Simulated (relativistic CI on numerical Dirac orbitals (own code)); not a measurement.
**Inner-shell lines of Fl XCIX**

These numbers are calculated, not measured: Dirac-Coulomb-Breit CI, separate exchange-only KLI orbitals for each configuration, QED by a radiative potential, unscaled Slater integrals (own radial code, finite nucleus).

CI space (outside the closed core 1s2 2s2): 2p⁶3s²3p⁴, 2p⁵3s²3p⁴3d, 2p⁵3s²3p⁴4s, 2p⁵3s²3p⁴4d, 2p⁵3s3p⁵3d, 2p⁵3s3p⁵4d, 2p⁵3s3p⁵4s. Levels of other configurations are missing.

The table holds the strongest lines. The upper levels have an inner-shell vacancy. Auger decay, open to those above the ionisation limit, is not computed, and radiative decays to configurations outside the model are missing too. Absolute energies can be off by a few tenths of a per cent, so close lines can change order. LS names give the leading component, which can be well under half, for lower levels too. Brackets number the levels in order of energy.

| E (eV) | Upper | Lower | A (s⁻¹) | gA (s⁻¹) |
| --- | --- | --- | --- | --- |
| 22939.6 | 2p⁵3s²3p⁴3d ³D°3 [32] | 2p⁶3s²3p⁴ ³P2 [1] | 5.80e+15 | 4.06e+16 |
| 22974.5 | 2p⁵3s²3p⁴3d ³D°3 [38] | 2p⁶3s²3p⁴ ³P2 [1] | 4.44e+15 | 3.11e+16 |
| 22977.5 | 2p⁵3s²3p⁴3d ¹F°3 [112] | 2p⁶3s²3p⁴ ¹D2 [4] | 8.14e+15 | 5.70e+16 |
| 22980.3 | 2p⁵3s²3p⁴3d ¹P°1 [43] | 2p⁶3s²3p⁴ ¹S0 [2] | 1.43e+16 | 4.29e+16 |
| 22980.9 | 2p⁵3s²3p⁴3d ³P°2 [110] | 2p⁶3s²3p⁴ ³P1 [3] | 9.85e+15 | 4.93e+16 |
| 22989.4 | 2p⁵3s²3p⁴3d ³P°2 [39] | 2p⁶3s²3p⁴ ³P2 [1] | 1.32e+16 | 6.60e+16 |
| 22995.1 | 2p⁵3s²3p⁴3d ³S°1 [41] | 2p⁶3s²3p⁴ ³P2 [1] | 1.36e+16 | 4.08e+16 |
| 23004.1 | 2p⁵3s²3p⁴3d ¹D°2 [115] | 2p⁶3s²3p⁴ ¹D2 [4] | 1.03e+16 | 5.16e+16 |
| 23008.2 | 2p⁵3s²3p⁴3d ³S°1 [114] | 2p⁶3s²3p⁴ ³P1 [3] | 1.30e+16 | 3.90e+16 |
| 23020.0 | 2p⁵3s²3p⁴3d ³P°1 [118] | 2p⁶3s²3p⁴ ¹D2 [4] | 9.62e+15 | 2.89e+16 |
| 23030.9 | 2p⁵3s²3p⁴3d ³D°1 [197] | 2p⁶3s²3p⁴ ³P0 [5] | 1.58e+16 | 4.73e+16 |
| 23035.4 | 2p⁵3s²3p⁴3d ³D°3 [44] | 2p⁶3s²3p⁴ ³P2 [1] | 3.61e+15 | 2.53e+16 |
| 23039.3 | 2p⁵3s²3p⁴3d ³F°3 [123] | 2p⁶3s²3p⁴ ¹D2 [4] | 5.48e+15 | 3.84e+16 |
| 34402.4 | 2p⁵3s²3p⁴3d ³P°1 [383] | 2p⁶3s²3p⁴ ³P2 [1] | 1.01e+16 | 3.02e+16 |
| 34403.8 | 2p⁵3s²3p⁴3d ³P°2 [384] | 2p⁶3s²3p⁴ ³P2 [1] | 9.58e+15 | 4.79e+16 |
| 34407.9 | 2p⁵3s²3p⁴3d ³D°3 [385] | 2p⁶3s²3p⁴ ³P2 [1] | 1.11e+16 | 7.75e+16 |
| 34409.2 | 2p⁵3s²3p⁴3d ³D°1 [387] | 2p⁶3s²3p⁴ ¹S0 [2] | 1.05e+16 | 3.14e+16 |
| 34411.4 | 2p⁵3s²3p⁴3d ³G°3 [455] | 2p⁶3s²3p⁴ ¹D2 [4] | 8.62e+15 | 6.03e+16 |
| 34420.3 | 2p⁵3s²3p⁴3d ³D°2 [454] | 2p⁶3s²3p⁴ ³P1 [3] | 6.46e+15 | 3.23e+16 |
| 34448.2 | 2p⁵3s²3p⁴3d ³P°2 [457] | 2p⁶3s²3p⁴ ¹D2 [4] | 7.23e+15 | 3.62e+16 |

Run time: the calculation behind this took 1.2 s on one thread (processor not recorded).
